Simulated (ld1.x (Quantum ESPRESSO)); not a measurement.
Bi (Z = 83): PAW pseudisation with LDA (PZ), scalar-relativistic reference atom.

- Element: bismuth
- Generator: ld1.x (Quantum ESPRESSO) 7.5
- Type: PAW
- Functional: LDA (PZ)
- Relativity: scalar-relativistic
- Frozen core: [Xe] 4f14 5d10
- Valence charge: 5
- Reference configuration: 6s2 6p2 (charge +1)
- Partial waves: 6s (bound): rcut 1.40, rcutus 1.80 bohr; 6s channel at -0.9 Ry: rcut 1.40, rcutus 1.80 bohr; 6p (bound): rcut 1.85, rcutus 2.25 bohr; 6p channel at 0.65 Ry: rcut 1.85, rcutus 2.25 bohr
- Local potential: all-electron potential smoothed inside 1.85 bohr (lloc = -2)
- Core correction: Bessel-smoothed model core, default radius (core density twice the valence density)
- Augmentation charge: PSQ, radius 1.50 bohr

All-electron outer shells of the reference configuration (LDA (PZ), scalar-relativistic, ld1.x):

| shell | level (eV) | outermost node (bohr) | outermost maximum (bohr) |
| --- | --- | --- | --- |
| 6s | -22.45 | 0.98 | 1.86 |
| 6p | -11.72 | 1.14 | 2.35 |

Question: Does the generator finish with these settings?

Answer: No. ld1.x (Quantum ESPRESSO) 7.5 stopped with "new_paw_hamiltonian: negative rho": the spherical valence density built from the smooth waves and the augmentation charge turned negative at some radius.

Run time: the run behind this lasted 0.16 s of wall time on one thread (processor not recorded).
